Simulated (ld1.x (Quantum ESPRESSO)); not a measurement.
# terbium (Tb) PAW: all-electron and pseudo phase curves

| Item | Value |
| --- | --- |
| Element | terbium (Tb) |
| Generator | ld1.x (Quantum ESPRESSO) 7.5 |
| Type | PAW |
| Functional | PW91 |
| Relativity | scalar-relativistic |
| Frozen core | [Kr] |
| Valence charge | 29 |
| Reference configuration | 4d10 4f9 5s2 5p6 5d0 6s1 6p0 (charge +1) |
| Partial waves | 5s (bound): rcut 1.70, rcutus 1.90 bohr; 6s (bound): rcut 1.70, rcutus 1.90 bohr; 5p (bound): rcut 2.05, rcutus 2.35 bohr; 6p (bound, empty): rcut 2.05, rcutus 2.35 bohr; 4d (bound): rcut 0.85, rcutus 0.90 bohr; 5d (bound, empty): rcut 0.85, rcutus 0.90 bohr; 4f (bound): rcut 0.75, rcutus 0.80 bohr; 4f channel at 0.25 Ry: rcut 0.75, rcutus 0.80 bohr |
| Local potential | all-electron potential smoothed inside 1.60 bohr (lloc = -1) |
| Core correction | Bessel-smoothed model core inside 0.55 bohr |
| Augmentation charge | BESSEL, radius 0.60 bohr |

The phase is arctan(r·u′/u) with u = r·R(r), unwrapped; energies in Ry, scanned from -13 to 5 Ry. A pole is an energy at which the radial function vanishes at the test radius. The pseudo phase is shifted by a multiple of π to meet the all-electron one at the reference energy, and phase errors are pseudo minus all-electron; the curves can meet again beyond the range given. Levels narrower than the energy grid can be missing from the lists of poles.

```csv
channel,radius (bohr),reference energy (Ry),"poles, all-electron","poles, pseudo",unbroken range about the reference energy with phases within 0.05 rad,phase error 1 Ry above the reference energy (rad)
s,2.54,-0.64,"-3.80, 4.06","-3.80, 3.26",below 3.2,-0.010
p,2.54,-0.40,-1.90,-1.90,below 1.6,-0.002
d,2.54,-0.51,0.86,0.86,the whole range,+0.000
f,2.54,-0.69,"-0.62, 4.32","-0.62, 4.32",the whole range,+0.000
```

The ghost test of this file was not conclusive. Its overlap operator is not positive definite in a basis up to 400 Ry (lowest eigenvalue p -0.06), so the file is unfit for use: the generalised eigenproblem breaks down once the basis is large enough, and its test numbers describe a broken file.

Phases in the f channel:

```
E (Ry)  all-electron  pseudo
-13.00         1.463   1.463
-12.52         1.461   1.461
-12.04         1.459   1.459
-11.56         1.457   1.457
-11.08         1.454   1.454
-10.60         1.452   1.452
-10.12         1.449   1.449
 -9.64         1.446   1.446
 -9.16         1.443   1.443
 -8.68         1.440   1.440
 -8.20         1.436   1.436
 -7.72         1.432   1.432
 -7.24         1.428   1.428
 -6.76         1.423   1.423
 -6.28         1.418   1.418
 -5.80         1.412   1.412
 -5.32         1.406   1.406
 -4.84         1.398   1.398
 -4.36         1.390   1.390
 -3.88         1.380   1.380
 -3.40         1.368   1.368
 -2.92         1.353   1.353
 -2.44         1.335   1.335
 -1.96         1.310   1.310
 -1.48         1.270   1.270
 -1.00         1.159   1.159
 -0.52        -1.735  -1.735
 -0.04        -1.905  -1.905
  0.44        -2.025  -2.025
  0.92        -2.230  -2.230
  1.40        -2.722  -2.723
  1.88        -3.672  -3.673
  2.36        -4.241  -4.241
  2.84        -4.468  -4.468
  3.32        -4.583  -4.583
  3.80        -4.656  -4.655
  4.28        -4.709  -4.708
  4.76        -4.753  -4.753
```

Cost: the run behind this needed 3.5 s of wall time on one thread (processor not recorded).
